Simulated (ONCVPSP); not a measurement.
**Ta: ONCV pseudisation with PBE, scalar-relativistic reference atom.**

Input for ONCVPSP 4.0.1:

```
# ATOM AND REFERENCE CONFIGURATION
# atsym  z   nc   nv     iexc    psfile
  Ta 73.00    9    5        4      upf
#
#   n    l    f
    1    0    2.00
    2    0    2.00
    2    1    6.00
    3    0    2.00
    3    1    6.00
    3    2   10.00
    4    0    2.00
    4    1    6.00
    4    2   10.00
    4    3   14.00
    5    0    2.00
    5    1    6.00
    5    2    3.00
    6    0    2.00
#
# PSEUDOPOTENTIAL AND OPTIMIZATION
# lmax
    3
#
#   l,   rc,      ep,       ncon, nbas, qcut
    0    1.75    0.00    5    9    6.00
    1    1.80    0.00    4    8    7.60
    2    2.80    0.00    4    9    5.00
    3    0.60    0.00    5   10   23.70
#
# LOCAL POTENTIAL
# lloc, lpopt,  rc(5),   dvloc0
    4    1    0.45    6.00
#
# VANDERBILT-KLEINMAN-BYLANDER PROJECTORs
# l, nproj, debl
    0    2    2.20
    1    2    2.20
    2    2    1.10
    3    3    1.80
#
# MODEL CORE CHARGE
# icmod, fcfact, rcfact
    3    1.75    1.35
#
# LOG DERIVATIVE ANALYSIS
# epsh1, epsh2, depsh
   -4.00    5.00    0.02
#
# OUTPUT GRID
# rlmax, drl
    6.00    0.01
#
# TEST CONFIGURATIONS
# ncnf
    4
# nvcnf
#   n    l    f
    5
    4    3   14.00
    5    0    2.00
    5    1    6.00
    5    2    3.00
    6    0    1.00
#
    5
    4    3   14.00
    5    0    2.00
    5    1    6.00
    5    2    3.00
    6    0    0.00
#
    5
    4    3   14.00
    5    0    2.00
    5    1    6.00
    5    2    2.00
    6    0    0.00
#
    5
    4    3   14.00
    5    0    2.00
    5    1    6.00
    5    2    4.00
    6    0    1.00
#
```

Command:

```bash
oncvpsp.x < Ta.dat > Ta.out
```

Output (shortened: citation, most of the input echo, consistency checks and plot data are left out):

```
[... start of the log left out ...]

    Fraction of norm inside rc  0.028377
    Optimizing pswf for qcut=  23.73 a_B^-1,  ecut= 281.48 Ha
    Residual kinetic energy error=  3.56D-04 Ha

    Energy error per electron        Cutoff
         Ha          eV             Ha
         0.01000     0.27211      218.15
         0.00100     0.02721      264.07
         0.00010     0.00272      358.18
         0.00001     0.00027      763.55

Construct Vanderbilt / Kleinmman-Bylander projectors

B matrix Hermiticity error, ll=   0
   1   2    3.0546E-04

  Orthonormal projector coefficients  4.0581E+01  2.0699E+00

B matrix Hermiticity error, ll=   1
   1   2   -2.3022E-04

  Orthonormal projector coefficients  2.5518E+01  1.2195E+00

B matrix Hermiticity error, ll=   2
   1   2   -6.9619E-05

  Orthonormal projector coefficients  1.0623E+01 -8.9969E-01

B matrix Hermiticity error, ll=   3
   1   2    3.3380E-04
   1   3   -9.6221E-04
   2   3    8.4639E-05

  Orthonormal projector coefficients -9.2112E+02 -4.3893E+01 -1.3671E+01
oncvpsp: lschvkbb ERROR   4   3 100
```

The run stopped because the bound-state solver with the separable projectors failed.

The run took about 6.7 s on one core of a shared server CPU.
